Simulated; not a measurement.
A series at Ge: from `[CH3][GeH]([CH3])[CH3]`, ligands are replaced one by one, each step taking up H₂ and setting free CH₄; n counts the steps. PBE0-D4/def2-TZVP geometries.

| n | molecule | HOMO energy, ωB97M-V/def2-TZVPP (eV) |
| --- | --- | --- |
| 0 | `[CH3][GeH]([CH3])[CH3]` | ? |
| 1 | `[CH3][GeH2][CH3]` | -10.74 |
| 2 | `[CH3][GeH3]` | -11.15 |
| 3 | GeH₄ | -11.91 |

**Question.** By hand: fit a straight line y = ȳ + b (n − n̄) to the 3 given rows and predict n = 0.

**Answer.** n̄ = 2.000, ȳ = -11.267; Σ(n − n̄)(y − ȳ) = -1.170, Σ(n − n̄)² = 2.000, so b = -0.585 eV a step. Prediction: -11.267 + (-0.585) × (-2.000) = -10.10 eV.

**Question.** By hand: compare with the computed value, -10.49 eV, and give the steps along the whole series.

**Answer.** The line misses by -0.39 eV (computed minus predicted). Steps: -0.25, -0.41, -0.76 eV.

The steps grow at each stage, from -0.25 to -0.76 eV, so the series is curved and an end member is harder to predict than an inner one. The highest orbital can change its character along such a series. The miss is 27.5 % of the series' range.

Wall times of runs on species here (5 to 14 atoms): PBE0-D4/def2-TZVPP single point (4 runs), 0.7 to 5.5 s each; PBE0-D4/def2-TZVP vibrational analysis (4 runs), 17 s to 4.2 min each. They ran on 2 to 4 threads of Intel Xeon Platinum 8488C (where recorded). Some hosts were shared with other jobs. The program was a development build.
